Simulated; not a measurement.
`F[SiH]1[CH2][AlH]1`. The species carries charge 0 and has multiplicity 1.

Cartesian coordinates in Å:
```
F -1.664 -1.515 -1.081
Si -0.884 -0.155 -0.731
C 0.860 -0.227 -0.066
Al -0.158 0.861 1.226
H -0.959 0.708 -1.939
H 0.952 -1.075 0.644
H 1.767 -0.181 -0.666
H 0.087 1.584 2.612
```

Q: What are the harmonic wavenumbers in cm⁻¹ at PBE0-D4/def2-TZVP (finite differences of forces, unscaled)? (Best estimate.)

A: The calculation gave: 165, 211, 325, 391, 422, 446, 553, 623, 748, 791, 834, 859, 911, 1349, 1929, 2206, 2946, 3148.

Q: Is this a minimum?

A: Yes, all 18 modes are real.

Q: Give the ideal-gas thermochemistry at 298.15 K and 1 bar (rigid rotor, harmonic oscillator; point group C1, symmetry number 1).

A: Zero-point energy 112.8 kJ/mol; H(298) − E = 130.9 kJ/mol; entropy 316.9 J/(mol·K), of which translation 165.0, rotation 108.3, vibration 43.6; G(298) − E = 36.4 kJ/mol.

Q: And at 400, 500, 600, 800 and 1000 K?

A: 
```json
{"T (K)": "400", "H − E (kJ/mol)": "141.5", "S (J/mol/K)": "347.5", "G − E (kJ/mol)": "2.5"}
{"T (K)": "500", "H − E (kJ/mol)": "153.3", "S (J/mol/K)": "373.8", "G − E (kJ/mol)": "-33.5"}
{"T (K)": "600", "H − E (kJ/mol)": "166.1", "S (J/mol/K)": "397.1", "G − E (kJ/mol)": "-72.1"}
{"T (K)": "800", "H − E (kJ/mol)": "193.9", "S (J/mol/K)": "436.9", "G − E (kJ/mol)": "-155.6"}
{"T (K)": "1000", "H − E (kJ/mol)": "223.7", "S (J/mol/K)": "470.2", "G − E (kJ/mol)": "-246.4"}
```

Q: Rotational constants (cm⁻¹)?

A: 0.3659, 0.09048, 0.08179.

Wall times of runs on this molecule (8 atoms): PBE0-D4/def2-TZVP relaxation, 22 s; PBE0-D4/def2-TZVP vibrational analysis, 95 s. They ran on 2 threads of Arm Neoverse V2. The hosts were shared, so the times are rough. The program was a development build.
